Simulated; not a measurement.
Values are calculated unless marked as measured or tabulated.
All-electron atom: Bh2+ in [Rn] 5f14 6d3 7s1 7d1 (not the ground configuration). Code: a radial shooting solver on a logarithmic mesh with Libxc functionals. Model: scalar-relativistic Kohn-Sham, RPBE, spin-polarised, spherical densities, finite nucleus; open shells are filled with parallel spins first (spin-orbit coupling, left out, can overturn this in heavy ions); Fermi nuclear charge, rms radius 5.97 fm (estimated from 0.836 A^(1/3) + 0.57 fm).

Local quantities along the radius. ELF = 1/(1 + alpha^2) is the electron localisation function; alpha = (tau - tau_W)/tau_unif compares the Pauli kinetic energy density with that of the uniform gas (summed over spins). tau is taken from the large components.

```
   r/bohr * ELF (the largest magnitude, 1, reaches the edge; | marks zero)
0.0005565 |                                                      *
0.0007726 |                                                      *
 0.001072 |                                                      *
 0.001501 |                                                      *
 0.002083 |                                                      *
 0.002915 |                                                      *
 0.004047 |                                                     *
 0.005618 |                                                    *
 0.007861 |                                             *
  0.01091 |                           *
  0.01515 |                 *
   0.0212 |                            *
  0.02943 |                                        *
  0.04085 |                                   *
  0.05717 |                   *
  0.07936 |                             *
    0.111 |                                    *
   0.1542 |                  *
    0.214 |                                 *
   0.2995 |                                 *
   0.4157 |                *
   0.5771 |                                  *
   0.8075 |                           *
    1.121 |                          *
    1.556 |                          *
    2.178 |                     *
    3.023 |        *
     4.23 |  *
    5.872 |    *
    8.152 |*
    11.41 *
```

On this mesh the ELF has minima near r = 0.015, 0.057, 0.15, 0.42, 0.95 bohr, which separate the shells, and maxima near 0.035 (0.74), 0.094 (0.68), 0.25 (0.71), 0.58 (0.64), 1.3 (0.52).

The run behind this needed 0.51 s (wall time) on one thread (processor not recorded).
